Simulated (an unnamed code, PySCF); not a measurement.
imidazole (C3H4N2), SMILES c1c[nH]cn1. Atoms are numbered in the order given.

```xyz
9

C      0.2469    -1.1419     0.0000
C     -1.0038    -0.5711     0.0000
N     -0.7754     0.7808     0.0000
C      0.5723     0.9642     0.0000
N      1.2144    -0.1767     0.0000
H      0.4945    -2.2028     0.0000
H     -2.0050    -0.9941     0.0000
H     -1.4806     1.5054     0.0000
H      1.0256     1.9558     0.0000
```
Charge 0, spin multiplicity 1.

The structure is a stationary point at PBE0-D3(BJ)/def2-SVP.

Vertical ionisation energy (IE) and electron affinity (EA) in eV. Rows of orbital energies are one-electron estimates. Where ΔSCF, EOM or ADC give a negative EA the extra electron is unbound and the value depends on the basis.

```
level                                                                      IE     EA
-----------------------------------------------------------------------  ----  -----
−ε(HOMO), −ε(LUMO), ωB97X/def2-TZVP (PySCF)                              8.94  -2.85
ΔSCF, ωB97X-V/def2-TZVPD (unnamed code), final states of multiplicity 2 and 2   [?]    [?]
```

### Question
What belongs in the gaps? (Estimate from the structure and the level; the computed values follow.)

### Answer

- ΔSCF, ωB97X-V/def2-TZVPD (unnamed code), final states of multiplicity 2 and 2, IE: 8.88
- ΔSCF, ωB97X-V/def2-TZVPD (unnamed code), final states of multiplicity 2 and 2, EA: -1.33

### Question
What vertical singlet–triplet gap does ΔSCF give with ωB97X-V/def2-TZVPD (unnamed code)? (An estimate is asked for; the answer gives what the named calculation found.)

### Answer
4.66 eV (triplet above singlet where positive).
